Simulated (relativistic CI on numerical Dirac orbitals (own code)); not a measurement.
Slater and spin-orbit integrals, Ds15+

These numbers are calculated, not measured: Dirac-Coulomb-Breit CI, KLI orbitals optimised for each configuration, QED by a radiative potential, unscaled Slater integrals (own radial code, finite nucleus).

Slater integrals F^k, G^k are unscaled and averaged over j, outside the closed core [Xe] 4f14 5d10; ζ comes from projecting the Hamiltonian with its Breit term on Σ l·s of the shell.

- 5f9 6s2 6p6: F^2(5f,5f) = 147560, F^4(5f,5f) = 99458, F^6(5f,5f) = 74381, ζ(5f) = 13783 cm⁻¹; <r>(5f) = 0.6912, <r^2>(5f) = 0.5473 (bohr units).
- 5f11 6s2 6p4: F^2(5f,5f) = 145480, F^4(5f,5f) = 97922, F^6(5f,5f) = 73165, ζ(5f) = 13010, F^2(6p,6p) = 100940, F^2(5f,6p) = 91769, G^2(5f,6p) = 43852, G^4(5f,6p) = 35875, ζ(6p) = 273630 cm⁻¹; <r>(5f) = 0.7009, <r^2>(5f) = 0.5633, <r>(6p) = 1.058, <r^2>(6p) = 1.247 (bohr units).
- 5f10 6s2 6p5: F^2(5f,5f) = 146520, F^4(5f,5f) = 98690, F^6(5f,5f) = 73773, ζ(5f) = 13396, F^2(5f,6p) = 92154, G^2(5f,6p) = 43612, G^4(5f,6p) = 35772, ζ(6p) = 277650 cm⁻¹; <r>(5f) = 0.696, <r^2>(5f) = 0.5552, <r>(6p) = 1.053, <r^2>(6p) = 1.234 (bohr units).

Averages of the first 8 configurations, taken without configuration mixing, which lowers the lowest level and can move excited configurations by several eV; other configurations of the list can lie among them:

```csv
Configuration,Parity,States,Average energy above the lowest level (eV)
5f9 6s2 6p6,odd,2002,101.0
5f11 6s2 6p4,odd,5460,47.8
5f10 6s2 6p5,odd,6006,73.1
5f11 6p6,odd,364,206.9
5f10 6s 6p6,even,2002,152.8
5f11 6s 6p5,even,4368,125.1
5f8 6s2 6p6 7s,even,6006,245.1
5f10 6p6 7s,even,2002,345.8
```

Timing: the run behind this took 1.8 s (wall time) on one thread (processor not recorded).
